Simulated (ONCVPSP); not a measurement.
# LDA (Perdew-Wang 92) ONCV dataset for cerium, scalar-relativistic all-electron reference.

ONCVPSP 4.0.1 was run on this input:

```
# ATOM AND REFERENCE CONFIGURATION
# atsym  z   nc   nv     iexc    psfile
  Ce 58.00    8    7  -001012      upf
#
#   n    l    f
    1    0    2.00
    2    0    2.00
    2    1    6.00
    3    0    2.00
    3    1    6.00
    3    2   10.00
    4    0    2.00
    4    1    6.00
    4    2   10.00
    4    3    1.00
    5    0    2.00
    5    1    6.00
    5    2    1.00
    6    0    1.00
    6    1    1.00
#
# PSEUDOPOTENTIAL AND OPTIMIZATION
# lmax
    3
#
#   l,   rc,      ep,       ncon, nbas, qcut
    0    2.85    0.00    4    7    3.60
    1    3.40    0.00    4    8    4.90
    2    1.35    0.00    4    9   14.00
    3    1.55    0.00    3    8   11.90
#
# LOCAL POTENTIAL
# lloc, lpopt,  rc(5),   dvloc0
    4    5    1.30    0.00
#
# VANDERBILT-KLEINMAN-BYLANDER PROJECTORs
# l, nproj, debl
    0    2    2.70
    1    2    0.80
    2    2    2.00
    3    2    0.80
#
# MODEL CORE CHARGE
# icmod, fcfact, rcfact
    0    0.00    0.00
#
# LOG DERIVATIVE ANALYSIS
# epsh1, epsh2, depsh
   -6.00    5.00    0.04
#
# OUTPUT GRID
# rlmax, drl
    6.00    0.01
#
# TEST CONFIGURATIONS
# ncnf
    4
# nvcnf
#   n    l    f
    7
    4    2   10.00
    4    3    1.00
    5    0    2.00
    5    1    6.00
    5    2    1.00
    6    0    2.00
    6    1    0.00
#
    7
    4    2   10.00
    4    3    1.00
    5    0    2.00
    5    1    6.00
    5    2    1.00
    6    0    1.00
    6    1    0.00
#
    7
    4    2   10.00
    4    3    1.00
    5    0    2.00
    5    1    6.00
    5    2    1.00
    6    0    0.00
    6    1    0.00
#
    7
    4    2   10.00
    4    3    0.00
    5    0    2.00
    5    1    6.00
    5    2    1.00
    6    0    2.00
    6    1    0.00
#
```

Command:

```bash
oncvpsp.x < Ce.dat > Ce.out
```

Output (shortened: citation, most of the input echo, consistency checks and plot data are left out):

```
ONCVPSP  (Optimized Norm-Conservinng Vanderbilt PSeudopotential)
scalar-relativistic version 4.0.1

#   n    l    f        energy (Ha)
    1    0    2.00    -1.4784634E+03
    2    0    2.00    -2.3679873E+02
    2    1    6.00    -2.1218654E+02
    3    0    2.00    -5.1006629E+01
    3    1    6.00    -4.3178462E+01
    3    2   10.00    -3.2029281E+01
    4    0    2.00    -1.0340236E+01
    4    1    6.00    -7.7826457E+00
    4    2   10.00    -4.1007449E+00
    4    3    1.00    -2.4809641E-01
    5    0    2.00    -1.5386406E+00
    5    1    6.00    -8.9753357E-01
    5    2    1.00    -1.5052850E-01
    6    0    1.00    -1.6660465E-01
    6    1    1.00    -7.1118100E-02

Reference configufation results
  iterations    29
  all-electron total energy (Ha)   -8.85379370D+03

Begin loop to  construct optimized pseudo wave functions
and semi-local pseudopoentials for all angular momenta

Calculating optimized projector #   1

 for l=   0

    Fraction of norm inside rc  0.986021
    Optimizing pswf for qcut=   3.60 a_B^-1,  ecut=   6.49 Ha
    Residual kinetic energy error=  1.83D-05 Ha

    Energy error per electron        Cutoff
         Ha          eV             Ha
         0.01000     0.27211        2.14
         0.00100     0.02721        2.88
         0.00010     0.00272        4.87
         0.00001     0.00027        9.39

Calculating optimized projector #   2

 for l=   0

    Fraction of norm inside rc  0.150495
    Optimizing pswf for qcut=   3.60 a_B^-1,  ecut=   6.49 Ha
    Residual kinetic energy error=  1.18D-04 Ha

    Energy error per electron        Cutoff
         Ha          eV             Ha
         0.01000     0.27211        1.85
         0.00100     0.02721        3.13
         0.00010     0.00272        7.09
         0.00001     0.00027       18.69

Calculating optimized projector #   1

 for l=   1

    Fraction of norm inside rc  0.984725
    Optimizing pswf for qcut=   4.90 a_B^-1,  ecut=  12.02 Ha
    Residual kinetic energy error=  1.35D-09 Ha

    Energy error per electron        Cutoff
         Ha          eV             Ha
         0.01000     0.27211        4.33
         0.00100     0.02721        5.86
         0.00010     0.00272        7.21
         0.00001     0.00027        8.39

Calculating optimized projector #   2

 for l=   1

    Fraction of norm inside rc  0.100696
    Optimizing pswf for qcut=   4.90 a_B^-1,  ecut=  12.02 Ha
    Residual kinetic energy error=  1.54D-09 Ha

    Energy error per electron        Cutoff
         Ha          eV             Ha
         0.01000     0.27211        2.86
         0.00100     0.02721        4.45
         0.00010     0.00272        5.75
         0.00001     0.00027        6.82

Calculating optimized projector #   1

 for l=   2

    Fraction of norm inside rc  0.967716
    Optimizing pswf for qcut=  13.99 a_B^-1,  ecut=  97.82 Ha
    Residual kinetic energy error=  1.03D-08 Ha

    Energy error per electron        Cutoff
         Ha          eV             Ha
         0.01000     0.27211       54.23
         0.00100     0.02721       65.05
         0.00010     0.00272       73.97
         0.00001     0.00027       81.43

Calculating optimized projector #   2

 for l=   2

    Fraction of norm inside rc  0.056403
    Optimizing pswf for qcut=  13.99 a_B^-1,  ecut=  97.82 Ha
    Residual kinetic energy error=  6.17D-09 Ha

    Energy error per electron        Cutoff
         Ha          eV             Ha
         0.01000     0.27211       43.85
         0.00100     0.02721       57.36
         0.00010     0.00272       68.65
         0.00001     0.00027       78.13

   Wellstate for l =  3  n =  5
     eigenvalue =   0.5519
     asymptotic potential =   1.0519
     half-point radius =  4.7041

Calculating optimized projector #   1

 for l=   3

    Fraction of norm inside rc  0.818483
    Optimizing pswf for qcut=  11.89 a_B^-1,  ecut=  70.71 Ha
    Residual kinetic energy error=  6.24D-07 Ha

    Energy error per electron        Cutoff
         Ha          eV             Ha
         0.01000     0.27211       47.26
         0.00100     0.02721       54.68
         0.00010     0.00272       60.41
         0.00001     0.00027       64.99

Calculating optimized projector #   2

 for l=   3

    Fraction of norm inside rc  0.069242
    Optimizing pswf for qcut=  11.89 a_B^-1,  ecut=  70.71 Ha
    Residual kinetic energy error=  2.35D-07 Ha

    Energy error per electron        Cutoff
         Ha          eV             Ha
         0.01000     0.27211       41.67
         0.00100     0.02721       50.88
         0.00010     0.00272       58.11
         0.00001     0.00027       63.43

Construct Vanderbilt / Kleinmman-Bylander projectors

B matrix Hermiticity error, ll=   0
   1   2    9.9299E-05

  Orthonormal projector coefficients  8.6807E+00  9.2602E-01

B matrix Hermiticity error, ll=   1
   1   2    3.6310E-05

  Orthonormal projector coefficients  5.8148E+00  4.0466E-01

B matrix Hermiticity error, ll=   2
   1   2    6.5295E-04

  Orthonormal projector coefficients -9.1667E+00 -2.3403E+00

B matrix Hermiticity error, ll=   3
   1   2    1.0599E-04

  Orthonormal projector coefficients -1.0844E+01 -3.1868E+00

Pseudoatom total energy -209.409393

Diagnostic tests using Vanderbilt-Kleinman-Bylander pseudopotentials
  1 or more projectors used as specified by nproj input data

   l    rcore       rmatch      e in        delta e   norm test  slope test

   0   2.8592428   2.9460556  -1.5386406  -0.0000029   0.9993849   0.9993729
   0   2.8592428   2.9460556  -0.1666046   0.0000003   1.0000122   1.0000087

   1   3.4008892   3.5041476  -0.8975336   0.0000001   1.0000763   1.0000718
   1   3.4008892   3.5041476  -0.0711181   0.0000003   1.0000104   1.0000085

   2   1.3536408   1.3947403  -4.1007449  -0.0000123   1.0003602   1.0003699
   2   1.3536408   1.3947403  -0.1505285   0.0000259   1.0001207   1.0001035

   3   1.5533060   1.6004677  -0.2480964  -0.0000109   1.0001718   1.0001451
   3   1.5533060   1.6004677   0.5519036   0.0000001   1.0003392   1.0003392

 Testing for bound ghosts
   n   l    E NL Schr. Eq   E Basis Diag.   E Cutoff

   1   0       -1.538644       -1.538632     23.45
       0                       -1.487295     23.45  WARNING - GHOST(-)
   2   0       -0.166604       -0.161344     23.45

   2   1       -0.897533       -0.897531     26.44
   3   1       -0.071118       -0.063419     26.44

   3   2       -4.100757       -4.100751    243.37
   4   2       -0.150503       -0.045291    243.37

   4   3       -0.248107       -0.246640    161.19

 Testing for highly-localized positive-energy ghosts
       l    <radius>/rc     E Basis Diag.   E Cutoff

       1        0.708208        1.837792     26.44  WARNING - GHOST(+)

Test configuration 0

   n   l     f        eae           eps        diff
   1   0  2.0000-1478.46337255
   2   0  2.0000 -236.79872698
   2   1  6.0000 -212.18653664
   3   0  2.0000  -51.00662945
   3   1  6.0000  -43.17846195
   3   2 10.0000  -32.02928060
   4   0  2.0000  -10.34023579
   4   1  6.0000   -7.78264567
   4   2 10.0000   -4.10074493   -4.10075718   -1.23D-05
   4   3  1.0000   -0.24809641   -0.24810728   -1.09D-05
   5   0  2.0000   -1.53864061   -1.53864354   -2.93D-06
   5   1  6.0000   -0.89753357   -0.89753342    1.49D-07
   5   2  1.0000   -0.15052850   -0.15050265    2.59D-05
   6   0  1.0000   -0.16660465   -0.16660431    3.37D-07
   6   1  1.0000   -0.07111810   -0.07111778    3.17D-07

    Total energies and differences
      AE_ref= -8.85379370D+03  AE_tst= -8.85379370D+03  dif=  0.00D+00
      PS_ref= -2.09409393D+02  PS_tst= -2.09409393D+02  dif=  1.40D-10
      PSP excitation error= -1.40D-10

Test configuration 1

psatom: WARNING lschvkbb convergence error n,l,iter=   4   3  13
ea(ii),et,emin,emax -2.470420E-01 -2.223378E-01 -2.223378E-01 -2.223378E-01
run_config: WARNING for fully non-local PS atom, stg. 1
 WARNING no output for configuration 2

Test configuration 2

psatom: WARNING lschvkbb convergence error n,l,iter=   4   3  14
ea(ii),et,emin,emax -2.894810E-01 -2.605329E-01 -2.605329E-01 -2.605329E-01
run_config: WARNING for fully non-local PS atom, stg. 1
 WARNING no output for configuration 3

Test configuration 3

psatom: WARNING lschvkbb convergence error n,l,iter=   4   3  13
ea(ii),et,emin,emax -2.882739E-01 -3.171013E-01 -3.171013E-01 -3.171013E-01
run_config: WARNING for fully non-local PS atom, stg. 1
 WARNING no output for configuration 4

Test configuration 4

psatom: WARNING lschvkbb convergence error n,l,iter=   4   3   8
ea(ii),et,emin,emax -2.939107E-01 -2.645197E-01 -2.645197E-01 -2.645197E-01
run_config: WARNING for fully non-local PS atom, stg. 1
 WARNING no output for configuration 5
```

Note: ghosts flagged at negative energy: s at -40.5 eV; GHOST(+) flagged for p at 50.0 eV. A true bound ghost makes a file unfit for plane-wave use.

The run took about 5 s on one core of a shared server CPU.
